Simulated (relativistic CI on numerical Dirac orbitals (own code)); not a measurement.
**Calculated levels, Fr13+**

Method of calculation: Dirac-Coulomb-Breit CI, orbitals from a KLI potential per configuration, model QED (radiative potential, 1s self-energy scaled to tabulated hydrogen-like ionisation energies), unscaled Slater integrals (own radial code, finite nucleus).

CI space (outside the closed core [Kr] 4d10 4f14): 5s2.5p6.5d6, 5s2.5p6.5d5.5f, 5s2.5p5.5d7, 5s2.5p6.5d5.6s, 5s2.5p6.5d5.6p, 5s2.5p6.5d5.5g, 5s.5p6.5d7, 5s2.5p6.5d4.6s.6p, 5s2.5p5.5d6.5f, 5s2.5p6.5d4.5f.6s, 5s2.5p6.5d5.7s, 5s2.5p5.5d6.5g, 5s2.5p5.5d6.6s, 5s2.5p6.5d5.7p, 5s2.5p6.5d5.8s, 5s2.5p6.5d4.6s2, 5s2.5p6.5d3.5f.6s2, 5s2.5p6.5d3.6s2.6p, 5s2.5p6.5d3.5g.6s2, 5p6.5d8, 5p5.5d9, 5s.5p6.5d5.6s2, 5s.5p6.5d4.5f.6s2, 5s.5p6.5d4.6s2.6p, 5s.5p6.5d4.5g.6s2. Double excitations out of closed p, d and f shells are left out; levels of such configurations are missing from the list, as are those of other unlisted configurations, and high levels can miss mixing partners. These lack a partner that the ground configuration has and come out too high: 5s2.5p5.5d6.5f, 5s2.5p5.5d6.5g, 5s2.5p5.5d6.6s.

The lowest level is 5s2.5p6.5d6 5D_4, with 51 % of that term; Hund's rules for 5s2.5p6.5d6 give 5D with J = 4, in agreement.

```csv
No.,Configuration,Term,J,E (eV),%,Next component (%),Landé g,Lifetime (s)
1,5s2.5p6.5d6,5D,4,0.0000,51,32 3F,1.336,
2,5s2.5p6.5d6,3P,2,1.5066,41,26 5D,1.346,3.46e+02
3,5s2.5p6.5d6,5D,0,4.1379,41,37 3P,,7.27e+00
4,5s2.5p6.5d6,5D,3,4.2660,77,14 3F,1.418,8.60e-04
5,5s2.5p6.5d6,5D,4,5.2061,32,25 3H,1.128,6.98e-04
6,5s2.5p6.5d6,5D,1,5.2293,63,25 3P,1.383,9.07e-04
7,5s2.5p6.5d6,3G,5,6.6068,56,43 3H,1.126,3.24e-03
8,5s2.5p6.5d6,3H,6,6.6375,72,27 1I,1.120,2.17e+01
9,5s2.5p6.5d6,3F,2,7.8556,52,26 1D,0.926,8.39e-04
10,5s2.5p6.5d6,3G,3,8.0336,33,31 3F,1.027,8.77e-04
11,5s2.5p6.5d6,5D,2,9.5882,45,19 3D,1.283,4.06e-04
12,5s2.5p6.5d6,3D,1,10.2499,51,38 3P,0.981,1.01e-03
13,5s2.5p6.5d6,3G,4,10.3263,42,27 1G,1.017,3.04e-03
14,5s2.5p6.5d6,3P,0,10.3685,87,7 1S,,1.48e-03
15,5s2.5p6.5d6,3P,2,11.0245,40,34 3D,1.296,4.59e-04
16,5s2.5p6.5d6,3F,3,11.2808,50,29 1F,1.112,9.62e-04
17,5s2.5p6.5d6,1S,0,11.4149,51,44 5D,,2.25e-04
18,5s2.5p6.5d6,3F,4,11.7164,44,34 3H,1.105,2.80e-04
19,5s2.5p6.5d6,3H,5,12.3489,56,43 3G,1.105,5.70e-04
20,5s2.5p6.5d6,1F,3,12.5735,31,29 3D,1.175,3.35e-04
21,5s2.5p6.5d6,1I,6,13.1530,72,27 3H,1.045,7.67e-04
22,5s2.5p6.5d6,3G,3,13.4337,48,39 3F,0.944,4.91e-04
23,5s2.5p6.5d6,3P,1,14.5721,62,36 3D,1.133,4.29e-04
24,5s2.5p6.5d6,1G,4,14.9374,61,22 3F,1.054,5.07e-04
25,5s2.5p6.5d6,1D,2,15.0701,39,29 3F,1.048,4.06e-04
26,5s2.5p6.5d6,3F,2,17.3873,76,12 3P,0.818,2.48e-04
27,5s2.5p6.5d6,3F,4,17.7251,69,18 1G,1.178,3.05e-04
28,5s2.5p6.5d6,3P,1,17.8455,73,26 5D,1.500,1.02e-04
29,5s2.5p6.5d6,1G,4,20.5960,59,16 3F,1.025,1.52e-04
30,5s2.5p6.5d6,3P,2,21.3710,52,24 1D,1.264,1.95e-04
31,5s2.5p6.5d6,3F,3,21.6224,46,26 1F,1.069,1.89e-04
32,5s2.5p6.5d6,1D,2,21.9006,86,9 3D,1.011,2.40e-04
33,5s2.5p6.5d6,1S,0,22.9963,48,44 3P,,1.50e-04
34,5s2.5p6.5d6,1S,0,28.6925,71,26 3P,,7.74e-05
35,5s2.5p6.5d5.6s,7S,3,61.5904,48,31 5P,1.745,2.03e-06
36,5s2.5p6.5d5.6s,3P,2,63.8098,20,19 5S,1.274,4.22e-07
37,5s2.5p6.5d5.6s,7S,3,66.0972,28,19 3F,1.369,8.77e-07
38,5s2.5p6.5d5.6s,5S,2,67.2837,36,30 5G,1.148,4.26e-07
39,5s2.5p6.5d5.6s,5G,4,68.4700,38,22 5D,1.273,9.14e-07
40,5s2.5p6.5d5.6s,5D,2,68.9097,38,28 5P,1.486,6.73e-07
41,5s2.5p6.5d5.6s,5G,6,68.9624,55,32 3H,1.238,7.77e-07
42,5s2.5p6.5d5.6s,5D,1,69.2029,37,28 5P,1.503,8.23e-07
43,5s2.5p6.5d5.6s,5G,5,69.2989,52,19 3H,1.207,9.14e-07
44,5s2.5p6.5d5.6s,5G,3,69.4856,44,15 3F,1.077,5.71e-07
45,5s2.5p6.5d5.6s,5D,3,70.2063,37,18 3G,1.231,5.51e-07
46,5s2.5p6.5d5.6s,3G,5,70.5547,38,24 1H,1.084,4.06e-07
47,5s2.5p6.5d5.6s,3G,4,70.8982,34,17 3F,1.103,4.48e-07
48,5s2.5p6.5d5.6s,5P,1,70.9999,30,24 3D,1.504,4.61e-07
49,5s2.5p6.5d5.6s,3D,2,71.1332,34,16 3F,1.084,4.15e-07
50,5s2.5p6.5d5.6s,5D,0,71.4385,54,36 3P,,4.89e-07
51,5s2.5p6.5d5.6s,3F,4,71.5371,34,23 5F,1.227,5.95e-07
52,5s2.5p6.5d5.6s,3G,3,72.2713,33,23 3F,1.076,5.55e-07
53,5s2.5p6.5d5.6s,3D,3,72.8571,37,14 3F,1.271,4.34e-07
54,5s2.5p6.5d5.6s,3D,2,73.3946,35,19 5G,1.171,4.96e-07
55,5s2.5p6.5d5.6s,3D,1,73.4603,45,25 5F,0.708,7.63e-07
56,5s2.5p6.5d5.6s,5D,4,73.7473,39,17 3F,1.270,5.54e-07
57,5s2.5p6.5d5.6s,5F,2,74.0049,29,26 1D,1.102,4.71e-07
58,5s2.5p6.5d5.6s,3I,6,74.0715,51,32 5G,1.131,6.26e-07
59,5s2.5p6.5d5.6s,5G,5,74.1427,39,30 3G,1.179,7.49e-07
60,5s2.5p6.5d5.6s,3D,3,74.9302,43,22 3G,1.133,3.67e-07
61,5s2.5p6.5d5.6s,3D,1,75.0845,27,26 5D,1.186,4.81e-07
62,5s2.5p6.5d5.6s,5D,0,75.1657,44,36 3P,,4.13e-07
63,5s2.5p6.5d5.6s,3G,5,75.2295,62,34 3I,1.080,3.76e-07
64,5s2.5p6.5d5.6s,3I,7,75.2428,100,,1.142,5.74e-07
65,5s2.5p6.5d5.6s,5P,2,75.4106,40,15 3F,1.345,4.96e-07
66,5s2.5p6.5d5.6s,3G,4,75.6315,63,16 1G,1.057,3.71e-07
67,5s2.5p6.5d5.6s,3F,3,75.9449,27,18 5D,1.142,5.00e-07
68,5s2.5p6.5d5.6s,1I,6,76.1688,68,28 3I,1.016,4.08e-07
69,5s2.5p6.5d5.6s,3F,2,76.2890,52,23 3D,0.881,4.39e-07
70,5s2.5p6.5d5.6s,3D,1,76.3451,44,30 3P,0.826,3.58e-07
```

Energies count from the lowest computed level; lifetimes are radiative, by E1, M1, E2, M2, E3 decay to levels of this space only.

The mean weight of the leading LS term, summed over parents, in these 70 levels is 49 %, and that of the leading jj configuration (from the same eigenvectors) 81 %, so jj coupling describes them better and the LS labels are nominal.

At this charge energies of transitions that change n are usually good to better than 1 %, and those within a shell (Δn = 0) to a few per cent. Terms inside the open d or f shell come out 10 to 20 % too wide with unscaled integrals. Levels and lines within the n = 5 or 6 shells can be off by up to 10 % or somewhat more, and those that change n by about 2 %, since core polarisation is missing.

LS names give the leading component of a level, which can be under half, so a name can repeat, a term be missing and a line seem to break the LS rules.

Run time: the run behind this took 16 s on one thread of Arm Neoverse V1. The host was shared with other jobs.
